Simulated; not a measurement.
```yaml
crystal:
  periodic: [false, false, false]
  atoms:
    - {symbol: C, position_ang: [-0.887954, 1.723450, -0.334367]}
    - {symbol: Si, position_ang: [0.777863, 0.146409, 0.183459]}
    - {symbol: N, position_ang: [-0.032629, -1.050121, 1.785048]}
    - {symbol: N, position_ang: [1.281103, -1.261709, -1.353230]}
    - {symbol: H, position_ang: [-0.501498, 2.500713, -1.387308]}
    - {symbol: H, position_ang: [-1.135923, 2.548402, 0.726306]}
    - {symbol: H, position_ang: [-2.049946, 1.083212, -0.672137]}
    - {symbol: H, position_ang: [0.660115, -1.989283, 2.260468]}
    - {symbol: H, position_ang: [-0.720408, -0.499504, 2.685570]}
    - {symbol: H, position_ang: [0.551610, -2.251233, -1.630787]}
    - {symbol: H, position_ang: [2.139294, -1.021337, -2.237273]}
basis:
  gaussian: {orbitals: "6-311G**", final_grid: {core_spheres: 5, valence_spheres: 4, degree: 11}}
magnetization: {spin_polarized: true, initial_magnetization: 1}
hamiltonian: {xc: {name: r2SCAN50}}
scf: {lower_state_search: full}
```

```sh
$ dft run in.yaml --threads 4 --pin off --events-out ev --progress --plain --max-ram 10444MiB
```

(1) How does the program answer? (Best estimate.)

Answers

(1) Computed: The input was rejected before any iteration.
```
Error: <dir> can't be read: No such file or directory (os error 2)
```
